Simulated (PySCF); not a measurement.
Simulated outer-valence photoelectron spectrum of `C#CC(F)=C(F)F`. Method used: EOM-IP-CCSD/aug-cc-pVDZ in PySCF, restricted Hartree–Fock reference, 7 core orbitals frozen, non-relativistic, gas phase, PBE0-D3(BJ)/def2-SVP geometry.

Each root has a Gaussian of 0.5 eV full width with its one-hole share as area; cross sections and vibrations are left out, and the highest printed point is 100.

ionisation energy (eV), intensity and a bar:
```
      9.0          0 
      9.2          5 ##
      9.4         23 #######
      9.6         41 ############
      9.8         30 #########
     10.0          9 ###
     10.2          1 
     10.4          0 
     10.6          0 
     10.8          0 
     11.0          0 
     11.2          3 #
     11.4         17 #####
     11.6         38 ###########
     11.8         35 ###########
     12.0         20 ######
     12.2         28 ########
     12.4         40 ############
     12.6         26 ########
     12.8          7 ##
     13.0          1 
     13.2          0 
     13.4          0 
     13.6          0 
     13.8          0 
     14.0          0 
     14.2          0 
     14.4          3 #
     14.6         17 #####
     14.8         37 ###########
     15.0         34 ##########
     15.2         13 ####
     15.4          3 #
     15.6          7 ##
     15.8         26 ########
     16.0         41 ############
     16.2         38 ###########
     16.4         54 ################
     16.6         97 #############################
     16.8        100 ##############################
     17.0         50 ###############
     17.2         11 ###
     17.4          1
```

Where are the maxima, and how many lines lie under the curve?

6 maxima, at 9.6, 11.7, 12.4, 14.9, 16.0 and 16.7 eV, from 8 lines. At this width some lines have no maximum of their own.

List the lines with their holes.

```tsv
E (eV)	leading hole (HF orbital)	area	Koopmans (eV)
9.63	HOMO	0.96	9.84
11.68	HOMO-1	0.96	11.77
12.40	HOMO-2	0.94	13.11
14.88	HOMO-3	0.95	17.39
16.00	HOMO-4	0.94	18.85
16.56	HOMO-6	0.94	19.47
16.74	HOMO-5	0.94	19.41
16.80	HOMO-7	0.94	19.63
```

The widest gap, 2.48 eV, lies between 12.40 and 14.88 eV. Only orbitals with −ε under 21 eV, eight at most, were ionised, so the high end of the curve may lack lines.

Timing: the PySCF run behind this (8 atoms in its input) needed 15 min (wall time) on one thread (processor not recorded).
